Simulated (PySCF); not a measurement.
**29Si chemical shifts**

[PySCF 2.14.0 with density-fitted response routines: geometry: GFN2-xTB; GIAO PBE0/pcSseg-1 shieldings; one conformer; rapidly exchanging positions averaged; in vacuum; non-relativistic]

Shieldings were converted by a linear fit to measured shifts: 29Si: δ = 279.94 − 0.822σ (rms 8.9 ppm, 72 shifts, 25.8 ppm with the 6 outliers that the fit left out vs TMS, solution or neat liquid). Occasional misses reach two or three times the rms, and more in compound classes unlike the fitted ones.

**Question.** Give the 29Si shifts of `C=CCC(=O)C(=C)[SiH2]N`, `[SiH3][C@@H]1C[SiH2]S[SiH2]1`, `C#CC1=CO/C(=C\Cl)[SiH2]1`, `C#C[C@@H](CC)NC(=O)[SiH3]`, `C=C/C=N/[SiH2]C(=C)OC`.

**Answer.** 
| compound | environment | δ (ppm) |
| --- | --- | --- |
| C=CCC(=O)C(=C)[SiH2]N | silicon bonded to C, N, 2 H | -46.8 |
| [SiH3:1][C@@H:2]1[CH2:3][SiH2:4][S:5][SiH2:6]1 | Si6: silicon bonded to C, S, 2 H, in a 5-membered ring | -7.3 |
| [SiH3:1][C@@H:2]1[CH2:3][SiH2:4][S:5][SiH2:6]1 | Si4: silicon bonded to C, S, 2 H, in a 5-membered ring | -10.0 |
| [SiH3:1][C@@H:2]1[CH2:3][SiH2:4][S:5][SiH2:6]1 | Si1: silicon bonded to C, 3 H | -62.4 |
| C#CC1=CO/C(=C\Cl)[SiH2]1 | silicon bonded to 2 C, 2 H, in a 5-membered ring | -48.1 |
| C#C[C@@H](CC)NC(=O)[SiH3] | silicon bonded to C, 3 H | -78.3 |
| C=C/C=N/[SiH2]C(=C)OC | silicon bonded to C, N, 2 H | -48.9 |

**Question.** Order these by 29Si shift, lowest first.
A. C#C[C@@H](C)N(C)C(=O)[SiH3]
B. [H]/N=C\C=C/C(=O)CC[SiH3]
C. C/C=C(\C#N)O[SiH2]CC
D. N#CC[C@@H]1C[SiH2]CCO1
E. CC[Si@H]1C(=O)C=C1CN

**Answer.** A (-77.6 ppm, silicon bonded to C, 3 H), B (-67.6 ppm, silicon bonded to C, 3 H), D (-50.2 ppm, silicon bonded to 2 C, 2 H, in a 6-membered ring), C (-23.9 ppm, silicon bonded to C, O, 2 H), E (2.0 ppm, silicon bonded to 3 C, H, in a 4-membered ring).

Time and hardware: 10 timed runs behind this (PBE0/pcSseg-1 NMR shielding; inputs of 14 to 20 atoms) needed 33 s to 1.7 min of wall time each (median 75 s), on one thread of various Arm Neoverse processors. The hosts were shared with other jobs, which can slow a run.
